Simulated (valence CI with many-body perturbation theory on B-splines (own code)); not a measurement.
# Energy levels of Rn⁴⁷⁺

Level of theory: configuration interaction combined with many-body perturbation theory (CI+MBPT): three valence electrons over a frozen Dirac-Fock core [Kr], a basis of 9 s, 9 p, 10 d, 8 f, 5 g, 3 h, 1 i functions for each j, with the one-electron correlation potential Σ1 (screened to all orders), the two-electron term Σ2, the three-electron term Σ3, Breit, model QED; selected single and double excitations, second order for the rest (own B-spline code, finite nucleus).

No measured spectrum was set against this ion. As an estimate, large intervals hold to a few tenths of a per cent, small ones and those within an open d or f shell to about a per cent. Only levels of the ground parity were solved; by the run's estimate the other parity begins above the list, which can be wrong where configurations are misplaced.

Levels 1 to 19 of 19, with energies above the lowest level, (4d3/2^3) J=3/2. "Leading %" is the weight of the configuration and term that name the level; weights of strongly mixed levels are sums over their largest components and can fall short. In the jj column 3d3/2^4 stands for four electrons in 3d with j = 3/2. Lifetimes count E1, E2, E3, M1 and M2 decay at the calculated energies, and are blank where another channel may lead or the interval is too uncertain; long ones can be off by a factor of two.

```csv
No.,Configuration,Term,J,E (cm⁻¹),Leading %,Second component,g,Lifetime,Leading jj
1,4d3,4F,3/2,0,42,40 % 4d3 2D,0.735,,4d3/2^3 (99 %)
2,4d3,4F,5/2,299630,81,17 % 4d3 2D,1.058,1.62 μs,4d3/2^2 4d5/2 (99 %)
3,4d3,4P,3/2,321610,38,33 % 4d3 4F,1.168,2.07 μs,4d3/2^2 4d5/2 (99 %)
4,4d3,2G,7/2,340980,50,29 % 4d3 4F,1.037,861 μs,4d3/2^2 4d5/2 (98 %)
5,4d3,2H,9/2,341130,48,41 % 4d3 2G,1.033,4460 s,4d3/2^2 4d5/2 (100 %)
6,4d3,4P,1/2,343060,57,43 % 4d3 2P,1.804,5.49 μs,4d3/2^2 4d5/2 (100 %)
7,4d3,2D,5/2,432590,47,29 % 4d3 4P,1.227,18.2 μs,4d3/2^2 4d5/2 (97 %)
8,4d3,4F,7/2,633970,69,29 % 4d3 2G,1.130,919 ns,4d3/2 4d5/2^2 (99 %)
9,4d3,4F,9/2,654100,49,40 % 4d3 2H,1.133,1.57 μs,4d3/2 4d5/2^2 (99 %)
10,4d3,4P,3/2,670240,40,37 % 4d3 2D,1.108,807 ns,4d3/2 4d5/2^2 (100 %)
11,4d3,2P,1/2,682110,57,43 % 4d3 4P,1.521,1.22 μs,4d3/2 4d5/2^2 (100 %)
12,4d3,4P,5/2,684960,44,34 % 4d3 2D,1.314,1.47 μs,4d3/2 4d5/2^2 (98 %)
13,4d3,2H,11/2,691330,100,,1.085,3.98 μs,4d3/2 4d5/2^2 (100 %)
14,4d3,2D,5/2,721920,43,43 % 4d3 2F,1.086,2.48 μs,4d3/2 4d5/2^2 (99 %)
15,4d3,2F,7/2,723440,77,21 % 4d3 2G,1.084,3.12 μs,4d3/2 4d5/2^2 (99 %)
16,4d3,2D,3/2,800470,82,14 % 4d3 2P,0.869,1.66 μs,4d3/2 4d5/2^2 (98 %)
17,4d3,2G,9/2,987660,49,39 % 4d3 4F,1.169,793 ns,4d5/2^3 (99 %)
18,4d3,2P,3/2,1037500,43,40 % 4d3 2D,1.153,757 ns,4d5/2^3 (98 %)
19,4d3,2D,5/2,1077200,59,22 % 4d3 2F,1.171,645 ns,4d5/2^3 (98 %)
```

The ionisation energy to 4d2 3F_2 of the next ion comes out as 2536.1 eV (NIST: 2535 ± 4 eV (theoretical)). All 19 levels together are meant to be complete up to 1120300 cm⁻¹.

Cost: the calculation behind this took 66 s of wall time on one thread of Arm Neoverse V1. The host was shared with other jobs, which can slow a run.
